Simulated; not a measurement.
The numbers below are computed, except where a source is named.
Question: Code: a radial shooting solver on a logarithmic mesh with Libxc functionals. Model: non-relativistic Kohn-Sham, LDA (Slater exchange, VWN5 correlation), spin-polarised, spherical densities, point nucleus; open shells are filled with parallel spins first (spin-orbit coupling, left out, can overturn this in heavy ions). Response by self-consistent Sternheimer equations with the Hartree and adiabatic LDA kernel. For heavy and open-shell atoms this level of theory can miss by tens of per cent. Estimate the static dipole polarisabilities of P ([Ne] 3s2 3p3) and Cu ([Ar] 3d10 4s1) and the C6 coefficients of the three pairs.

Answer: alpha = 27.89 and 41.50 bohr^3; C6 = 207.7 (P-P), 229.6 (P-Cu), 266.5 (Cu-Cu) hartree bohr^6.

Run times: of two timed runs behind this, the shorter took 0.37 s of wall time and the longer 0.66 s, on one thread (processor not recorded).
